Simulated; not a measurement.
`B/C=N\BF` + `CBC` → `BB(C)C` + `C=NBF`  (formal exchange of groups at a B–C bond)

Calculated with an electronic-structure code (gas phase, PBE0-D4/def2-TZVP geometries, no zero-point term in ΔE). CCSD(T)/CBS adds triple-zeta CCSD(T) − MP2 to the extrapolated MP2 energy (def2 sets, frozen cores). Functionals use def2-TZVPP. One conformer a species, not always the lowest. Close contacts that the SMILES don't draw, and that count in the energies: N···B 1.97 Å in `B/C=N\BF`.

(1) Is it downhill or uphill in electronic energy at CCSD(T)/CBS, and by how much? (Best estimate.)

(2) What do these levels give: LDA (SPW92), B97M-V, BHLYP-D4, CAM-B3LYP-D4, ωB97X-V, ωB97M-V, PBE0, r2SCANh, CAM-B3LYP, RPA@PBE/def2-TZVPP, MP2/def2-QZVPP, MP2/CBS(def2)? (An estimate is asked.)

Largest T1 diagnostic among the species: 0.016.

Answers

(1) The calculation gave: Uphill: ΔE = +14.0 kJ/mol.

(2) The program gave: LDA (SPW92) 24.8, B97M-V 4.7, BHLYP-D4 2.2, CAM-B3LYP-D4 6.5, ωB97X-V 8.5, ωB97M-V 14.3, PBE0 11.1, r2SCANh 14.7, CAM-B3LYP 6.4, RPA@PBE/def2-TZVPP 16.7, MP2/def2-QZVPP 24.0, MP2/CBS(def2) 23.5 kJ/mol.

From BLYP to BHLYP (50 % exact exchange), in def2-TZVPP and without D4, ΔE moves by −4.5 kJ/mol. Leaving LDA and LC-ωPBE aside and taking each functional with its dispersion term where it has one, the values, not all of them listed here, spread over 14.4 kJ/mol, from BHLYP-D4 to PBE-QIDH. LDA lies +10.9 kJ/mol from PBE without D4.

Wall-clock times of runs on species here (7 to 12 atoms): LC-wPBE/def2-TZVPP single point (3 runs), 1.8 to 2.7 s each; PBE0-D4/def2-TZVP vibrational analysis (4 runs), 64 s to 2.4 min each. They ran on 2 threads of various AMD EPYC and Arm Neoverse processors (where recorded). Some hosts were shared, so the times are rough. The program was a development build.
